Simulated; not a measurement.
The gallium ion Ga2+, 29 electrons, occupied as [Ar] 3d10 4s1 (the NIST ground configuration).

Calculated with a radial shooting solver on a logarithmic mesh with Libxc functionals: Dirac Kohn-Sham, LDA (Slater exchange, Perdew-Wang correlation), spin-unpolarised, spherical densities, finite nucleus; Fermi nuclear charge, rms radius 3.9973 fm.

Energy parts (hartree):
part                       energy
total                 -1940.18579
kinetic                1977.96087
electron-nucleus      -4662.96655
Hartree                 817.00467
exchange-correlation    -72.18479

Orbitals (lengths in bohr, moments of r in powers of bohr; r(max) is where P^2 peaks):
| orbital | occ. | eigenvalue (hartree) | r(max) |
|---|---|---|---|
| 1s1/2 | 2 | -375.8855 | 0.03183 |
| 2s1/2 | 2 | -47.03631 | 0.1828 |
| 2p1/2 | 2 | -41.77341 | 0.1445 |
| 2p3/2 | 4 | -40.75916 | 0.1474 |
| 3s1/2 | 2 | -6.16885 | 0.5653 |
| 3p1/2 | 2 | -4.46711 | 0.5613 |
| 3p3/2 | 4 | -4.33343 | 0.5697 |
| 3d3/2 | 4 | -1.47063 | 0.5293 |
| 3d5/2 | 6 | -1.45344 | 0.5323 |
| 4s1/2 | 1 | -0.97275 | 1.773 |

The highest occupied level is 4s1/2 at -26.470 eV. Summed over all electrons, <r^2> = 17.74 bohr^2, which gives a Langevin (diamagnetic) susceptibility term of -14.1 x 10^-6 cm^3/mol. The electron density at the nucleus is 2.81e+04 e/bohr^3. For comparison, the ionisation energy in NIST's Atomic Spectra Database is 30.726 eV (measured). In exact Kohn-Sham theory the highest level is minus the ionisation energy, but local and semilocal functionals leave it too shallow, through self-interaction and a potential that decays too fast; potentials with the right tail come closer.

Beside tabulated values, note that spin-unpolarised runs miss the spin-polarisation part of the exchange energy of open shells.

Time and hardware: the run behind this needed 0.1 s of wall time on one thread (processor not recorded).
